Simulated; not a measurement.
Species: Ru3+. Configuration: [Kr] 4d5.

Method: Dirac Kohn-Sham, Wu-Cohen GGA, spin-unpolarised, spherical densities, finite nucleus; open shells fill j = l - 1/2 first; Fermi nuclear charge, rms radius 4.4809 fm; computed with a radial shooting solver on a logarithmic mesh with Libxc functionals.

Energy parts (eV):
part                       energy
total                 -123234.344
kinetic                128239.952
electron-nucleus      -296723.534
Hartree                 48839.368
exchange-correlation    -3590.130

Orbitals (lengths in bohr, moments of r in powers of bohr; r(90%) holds 90 % of the orbital's charge):
orbital  occ.  eigenvalue (eV)      <r>     <r^2>  r(90%)
1s1/2       2        -21957.17  0.03344  0.001510  0.0599
2s1/2       2        -3186.687   0.1453   0.02496   0.225
2p1/2       2        -2947.983   0.1236   0.01876   0.202
2p3/2       4        -2817.044   0.1284   0.02011   0.209
3s1/2       2        -590.0829   0.4026    0.1857   0.594
3p1/2       2        -497.4171   0.3957    0.1823   0.598
3p3/2       4        -475.1943   0.4064    0.1921   0.613
3d3/2       4        -310.9193   0.3821    0.1750   0.609
3d5/2       6        -306.5888   0.3856    0.1780   0.613
4s1/2       2        -110.8642    1.010     1.156    1.47
4p1/2       2         -82.9653    1.090     1.356    1.61
4p3/2       4         -79.4574    1.118     1.428    1.65
4d3/2       4         -37.5034    1.431     2.411    2.21
4d5/2       1         -37.0871    1.444     2.453    2.23
5s1/2       0         -28.5852    2.527     7.153    3.63
5p1/2       0         -22.1687    2.904     9.456    4.18
5p3/2       0         -21.6722    2.964     9.845    4.26

The highest occupied level is 4d5/2 at -37.087 eV. The electron density at the nucleus is 1.1e+05 e/bohr^3. For comparison, the ionisation energy in NIST's Atomic Spectra Database is 45 eV (theoretical). In exact Kohn-Sham theory the highest level is minus the ionisation energy, but local and semilocal functionals leave it too shallow, through self-interaction and a potential that decays too fast; potentials with the right tail come closer. The density falls to 0.001 e/bohr^3 at r = 3.22 bohr.

Beside tabulated values, note that spin-unpolarised runs miss the spin-polarisation part of the exchange energy of open shells.

Time and hardware: the run behind this took 0.11 s (wall time) on one thread (processor not recorded).
